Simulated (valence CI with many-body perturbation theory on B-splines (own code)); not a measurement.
## Energy levels of Cm⁹⁰⁺

Computed by relativistic CI+MBPT: four valence electrons over a frozen Dirac-Fock core [He], a basis of 11 s, 11 p, 10 d, 8 f, 5 g, 2 h functions for each j, with the one-electron correlation potential Σ1 (screened to all orders), the two-electron term Σ2, the three-electron term Σ3, Breit, model QED; selected single and double excitations, second order for the rest, scaled by the run's own slope (own B-spline code, finite nucleus).

The last digits are not significant, and no measured levels were compared; by estimate large intervals hold to a few tenths of a per cent, small ones and those within an open d or f shell to about a per cent. Among the levels kept, up to 990 cm⁻¹ of a level comes from second order outside the variational space, and about a tenth of that is noise between levels of different J, which matters for small intervals.

Levels 91 to 135 of 160, with energies above the lowest level, (2s^2 2p1/2^2) J=0. "Leading %" is the weight of the configuration and term that name the level; weights of strongly mixed levels are sums over their largest components and can fall short. In the jj column 3d3/2^4 stands for four electrons in 3d with j = 3/2.

```csv
No.,Configuration,Term,J,E (× 10³ cm⁻¹),Leading %,Leading jj,g
91,2s²2p3d,³D°,3,217050,29,2s 2p1/2 2p3/2 3p3/2 (56 %),1.157
92,2s2p²3d,³G,4,217060,34,2s 2p1/2 2p3/2 3d3/2 (100 %),1.088
93,2s2p²3p,³D°,2,217120,36,2s 2p1/2 2p3/2 3p3/2 (98 %),1.327
94,2s2p²3d,³D,3,217140,34,2s 2p1/2 2p3/2 3d3/2 (100 %),1.196
95,2s²2p3d,³D°,3,217190,39,2s^2 2p3/2 3d5/2 (55 %),1.180
96,2s2p²3d,³D,2,217220,35,2s 2p1/2 2p3/2 3d3/2 (100 %),1.263
97,2s²2p3d,¹P°,1,217240,44,2s^2 2p3/2 3d5/2 (72 %),1.135
98,2s2p²3p,³P°,0,217310,79,2s 2p1/2 2p3/2 3p3/2 (99 %),
99,2s2p²3d,³P,1,217330,34,2s 2p1/2 2p3/2 3d3/2 (99 %),1.665
100,2s2p²3p,¹D°,2,217340,42,2s 2p1/2 2p3/2 3p3/2 (96 %),1.082
101,2s2p²3p,³S°,1,217370,32,2s 2p1/2 2p3/2 3p3/2 (95 %),1.333
102,2s2p²3p,³P°,1,217460,31,2s 2p1/2 2p3/2 3p3/2 (77 %),1.148
103,2s2p²4s,⁵P,1,217710,38,2s 2p1/2^2 4s (99 %),1.953
104,2s2p²4s,³P,0,217840,67,2s 2p1/2^2 4s (99 %),
105,2s2p²3d,³F,2,217930,68,2s 2p1/2 2p3/2 3d3/2 (99 %),0.817
106,2s2p²3d,³G,3,217930,48,2s 2p1/2 2p3/2 3d3/2 (100 %),0.863
107,2s2p²3d,³D,1,218030,37,2s 2p1/2 2p3/2 3d3/2 (99 %),0.669
108,2s2p²3d,³F,2,218170,31,2s 2p1/2 2p3/2 3d3/2 (99 %),0.962
109,2s2p²4p,³P°,0,218170,54,2s 2p1/2^2 4p1/2 (99 %),
110,2s2p²4p,³P°,1,218180,33,2s 2p1/2^2 4p1/2 (99 %),1.292
111,2s2p²3d,³D,1,218190,49,2s 2p1/2 2p3/2 3d3/2 (99 %),0.879
112,2s2p²3d,³P,0,218290,77,2s 2p1/2 2p3/2 3d3/2 (99 %),
113,2s2p²3d,⁵D,4,219340,44,2s 2p1/2 2p3/2 3d5/2 (100 %),1.347
114,2s²2p4p,³P,1,219540,49,2s^2 2p1/2 4p3/2 (99 %),1.505
115,2s²2p4p,³D,2,219550,49,2s^2 2p1/2 4p3/2 (98 %),1.131
116,2s2p²3d,³P,2,219620,28,2s 2p1/2 2p3/2 3d5/2 (98 %),1.298
117,2s2p²3d,³F,3,219650,38,2s 2p1/2 2p3/2 3d5/2 (99 %),1.295
118,2s2p²3d,³G,5,219680,65,2s 2p1/2 2p3/2 3d5/2 (100 %),1.220
119,2s²2p4d,³F°,2,219830,75,2s^2 2p1/2 4d3/2 (100 %),0.731
120,2s2p²3d,³D,1,219860,42,2s 2p1/2 2p3/2 3d5/2 (99 %),1.081
121,2s²2p4d,³D°,1,219930,50,2s^2 2p1/2 4d3/2 (100 %),0.838
122,2s2p²3d,³D,3,219950,57,2s 2p1/2 2p3/2 3d5/2 (99 %),1.224
123,2s2p²3d,³F,4,219980,60,2s 2p1/2 2p3/2 3d5/2 (100 %),1.187
124,2s2p²3d,¹D,2,220050,36,2s 2p1/2 2p3/2 3d5/2 (98 %),1.125
125,2s2p²3d,¹P,1,220190,38,2s 2p1/2 2p3/2 3d5/2 (95 %),0.934
126,2s2p²3d,³P,0,220280,54,2s 2p1/2 2p3/2 3d5/2 (98 %),
127,2s2p²3d,³D,3,220600,23,2s 2p1/2 2p3/2 3d5/2 (60 %),1.251
128,2s2p²3d,³F,4,220710,45,2s 2p1/2 2p3/2 3d5/2 (97 %),1.093
129,2p³3p,³P,1,220790,30,2p1/2^2 2p3/2 3p3/2 (89 %),1.319
130,2p³3p,³D,3,220840,24,2p1/2^2 2p3/2 3p3/2 (49 %),1.236
131,2s2p²3d,³P,2,220870,45,2s 2p1/2 2p3/2 3d5/2 (84 %),1.230
132,2s2p²3d,¹F,3,220900,35,2s 2p1/2 2p3/2 3d5/2 (85 %),1.074
133,2s2p²3d,³P,1,220940,41,2s 2p1/2 2p3/2 3d5/2 (95 %),1.382
134,2s2p²3d,³D,2,220970,41,2s 2p1/2 2p3/2 3d5/2 (99 %),1.092
135,2s²2p4d,³P°,2,221060,48,2s^2 2p1/2 4d5/2 (100 %),1.289
```

Cost: the calculation behind this took 2.2 min of wall time on one thread of Intel Xeon Platinum 8259CL (Skylake/Cascade Lake). The host was shared with other jobs.
